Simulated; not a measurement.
`OB(Cl)C=S` + HCl → `OB(Cl)Cl` + `C=S`  (ligand exchange at a B–C bond)

Program: an electronic-structure code. Geometries: PBE0-D4/def2-TZVP. ΔE: electronic, gas phase. CCSD(T)/CBS is the MP2 limit (def2-TZVPP, def2-QZVPP) plus CCSD(T) − MP2 in def2-TZVPP, frozen cores. This one scheme is used for every species. Functionals use def2-TZVPP. Each species was taken in one conformer, which may not be the lowest.

CCSD(T)/CBS gives -12.7 kcal/mol.

(1) Another level gave -13.6 kcal/mol. Which?
A. LDA (SPW92)/def2-TZVPP
B. revPBE-D4/def2-TZVPP
C. CAM-B3LYP/def2-TZVPP
D. HF/def2-TZVPP

Largest T1 diagnostic among the species: 0.016.

Answers

(1) C. CAM-B3LYP -13.6, LDA (SPW92) -10.8, revPBE-D4 -12.2, HF/def2-TZVPP -16.2 kcal/mol.

The D4 term adds +1.0 kcal/mol with B3LYP and +0.6 kcal/mol with PBE0; it sums over pairs of atoms, weighted by their polarisabilities, and B3LYP, whose exchange is more repulsive, gets the larger term. In def2-TZVPP, CCSD(T) changes the Hartree–Fock value by +3.5 kcal/mol (the triples alone add +0.5 kcal/mol) and MP2 changes it by +3.0 kcal/mol.

B3LYP here is the variant with VWN-RPA as its local correlation; programs differ in this.

CCSD(T)/CBS has its own doubt, a few kJ/mol and more with outer-core shells, so smaller differences from it don't rank the levels.

Wall-clock times of runs on species here (2 to 7 atoms): revPBE-D4/def2-TZVPP single point (4 runs), 0.2 to 2.5 s each; PBE0-D4/def2-TZVP vibrational analysis (4 runs), 1.5 s to 2.4 min each. They ran on 2 threads of AMD EPYC 7R13 or Arm Neoverse V1 (where recorded). Some hosts were shared with other jobs. The program was a development build.
